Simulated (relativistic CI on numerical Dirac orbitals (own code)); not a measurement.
# Fr³²⁺: computed level list

Computed by Dirac-Coulomb-Breit CI, orbitals from a KLI potential per configuration, model QED (radiative potential, 1s self-energy scaled to tabulated hydrogen-like ionisation energies), unscaled Slater integrals (own radial code, finite nucleus).

Configurations in the expansion (outside the closed core [Ar] 3d10): 4s²4p⁶4d¹⁰4f⁹, 4s²4p⁶4d¹⁰4f⁸5s, 4s²4p⁶4d⁹4f¹⁰, 4s²4p⁶4d¹⁰4f⁷5s², 4s²4p⁶4d⁸4f¹¹, 4s²4p⁶4d¹⁰4f⁸5p, 4s²4p⁵4d¹⁰4f¹⁰, 4s²4p⁶4d¹⁰4f⁸5d, 4s4p⁶4d¹⁰4f¹⁰, 4p⁶4d¹⁰4f¹¹, 4s4p⁵4d¹⁰4f¹¹. Levels of other configurations are missing.

The lowest level is 4s²4p⁶4d¹⁰4f⁹ ⁶H°15/2, with 54 % of that term; Hund's rules for 4s²4p⁶4d¹⁰4f⁹ give ⁶H° with J = 15/2, in agreement.

| No. | Configuration | Term | J | E (cm⁻¹) | % | Next component (%) | jj configuration (%) |
| --- | --- | --- | --- | --- | --- | --- | --- |
| 1 | 4s²4p⁶4d¹⁰4f⁹ | ⁶H° | 15/2 | 0.0 | 54 | 32 ⁴I° | 4f7/2^3 (77) |
| 2 | 4s²4p⁶4d¹⁰4f⁹ | ⁴F° | 9/2 | 26457.7 | 42 | 17 ⁶F° | 4f7/2^3 (84) |
| 3 | 4s²4p⁶4d¹⁰4f⁹ | ⁴G° | 11/2 | 31932.5 | 39 | 28 ⁶F° | 4f7/2^3 (73) |
| 4 | 4s²4p⁶4d¹⁰4f⁹ | ⁴D° | 3/2 | 49779.9 | 30 | 25 ²P° | 4f7/2^3 (88) |
| 5 | 4s²4p⁶4d¹⁰4f⁹ | ⁶H° | 13/2 | 51775.2 | 74 | 20 ⁴I° | 4f5/2^5 4f7/2^4 (82) |
| 6 | 4s²4p⁶4d¹⁰4f⁹ | ⁶F° | 11/2 | 68603.8 | 42 | 26 ⁶H° | 4f5/2^5 4f7/2^4 (77) |
| 7 | 4s²4p⁶4d¹⁰4f⁹ | ⁶F° | 7/2 | 72196.7 | 38 | 17 ²F° | 4f5/2^5 4f7/2^4 (48) |
| 8 | 4s²4p⁶4d¹⁰4f⁹ | ²D° | 5/2 | 73111.9 | 22 | 18 ⁴G° | 4f7/2^3 (64) |
| 9 | 4s²4p⁶4d¹⁰4f⁹ | ⁶H° | 15/2 | 73252.4 | 29 | 25 ²K° | 4f5/2^5 4f7/2^4 (70) |
| 10 | 4s²4p⁶4d¹⁰4f⁹ | ⁶H° | 9/2 | 74801.5 | 32 | 27 ⁶F° | 4f5/2^5 4f7/2^4 (79) |
| 11 | 4s²4p⁶4d¹⁰4f⁹ | ⁴G° | 7/2 | 76160.1 | 31 | 25 ⁶H° | 4f5/2^5 4f7/2^4 (75) |
| 12 | 4s²4p⁶4d¹⁰4f⁹ | ⁴D° | 1/2 | 89926.7 | 47 | 38 ⁶F° | 4f5/2^5 4f7/2^4 (88) |
| 13 | 4s²4p⁶4d¹⁰4f⁹ | ⁶F° | 5/2 | 90871.4 | 43 | 29 ⁴D° | 4f5/2^5 4f7/2^4 (77) |
| 14 | 4s²4p⁶4d¹⁰4f⁹ | ⁴K° | 17/2 | 95417.5 | 48 | 24 ⁴L° | 4f5/2^5 4f7/2^4 (99) |
| 15 | 4s²4p⁶4d¹⁰4f⁹ | ⁴M° | 21/2 | 100318.3 | 68 | 28 ²N° | 4f5/2^5 4f7/2^4 (91) |
| 16 | 4s²4p⁶4d¹⁰4f⁹ | ⁴L° | 19/2 | 102248.0 | 53 | 23 ⁴M° | 4f5/2^5 4f7/2^4 (95) |
| 17 | 4s²4p⁶4d¹⁰4f⁹ | ⁴P° | 5/2 | 108658.5 | 28 | 25 ⁶H° | 4f5/2^5 4f7/2^4 (64) |
| 18 | 4s²4p⁶4d¹⁰4f⁹ | ⁴H° | 13/2 | 110850.0 | 26 | 22 ⁴I° | 4f5/2^5 4f7/2^4 (85) |
| 19 | 4s²4p⁶4d¹⁰4f⁹ | ²H° | 11/2 | 115722.6 | 26 | 20 ²I° | 4f5/2^5 4f7/2^4 (63) |
| 20 | 4s²4p⁶4d¹⁰4f⁹ | ²H° | 9/2 | 116256.8 | 23 | 18 ²G° | 4f5/2^5 4f7/2^4 (63) |
| 21 | 4s²4p⁶4d¹⁰4f⁹ | ⁴P° | 3/2 | 118671.3 | 32 | 21 ⁶F° | 4f5/2^5 4f7/2^4 (75) |
| 22 | 4s²4p⁶4d¹⁰4f⁹ | ⁴D° | 7/2 | 120799.2 | 31 | 29 ⁶P° | 4f5/2^5 4f7/2^4 (52) |
| 23 | 4s²4p⁶4d¹⁰4f⁹ | ⁶H° | 11/2 | 121275.5 | 40 | 32 ⁴G° | 4f5/2^4 4f7/2^5 (70) |
| 24 | 4s²4p⁶4d¹⁰4f⁹ | ²K° | 15/2 | 128458.4 | 30 | 23 ⁴K° | 4f5/2^5 4f7/2^4 (85) |
| 25 | 4s²4p⁶4d¹⁰4f⁹ | ⁴I° | 9/2 | 130216.2 | 24 | 21 ²H° | 4f5/2^5 4f7/2^4 (55) |
| 26 | 4s²4p⁶4d¹⁰4f⁹ | ⁴F° | 9/2 | 131770.0 | 25 | 14 ⁶F° | 4f5/2^4 4f7/2^5 (49) |
| 27 | 4s²4p⁶4d¹⁰4f⁹ | ⁴F° | 3/2 | 135750.0 | 49 | 28 ²D° | 4f5/2^5 4f7/2^4 (74) |
| 28 | 4s²4p⁶4d¹⁰4f⁹ | ⁴G° | 7/2 | 135906.4 | 36 | 19 ²F° | 4f5/2^5 4f7/2^4 (78) |
| 29 | 4s²4p⁶4d¹⁰4f⁹ | ⁴F° | 5/2 | 138690.9 | 31 | 28 ⁴G° | 4f5/2^5 4f7/2^4 (82) |
| 30 | 4s²4p⁶4d¹⁰4f⁹ | ⁴H° | 11/2 | 143445.6 | 33 | 26 ⁴G° | 4f5/2^5 4f7/2^4 (62) |

Energies count from the lowest computed level; ° marks odd parity. Filled j subshells are mostly left out of the jj labels.

The mean weight of the leading LS term, summed over parents, in these 30 levels is 38 %, and that of the leading jj configuration (from the same eigenvectors) 74 %, so jj coupling describes them better and the LS labels are nominal.

At this charge energies of transitions that change n are usually good to better than 1 %, and those within a shell (Δn = 0) to a few per cent. Terms inside the open d or f shell come out 10 to 20 % too wide with unscaled integrals.

LS names give the leading component of a level, which can be under half, so a name can repeat, a term be missing and a line seem to break the LS rules.

Timing: the run behind this needed 14 s on one thread (processor not recorded).
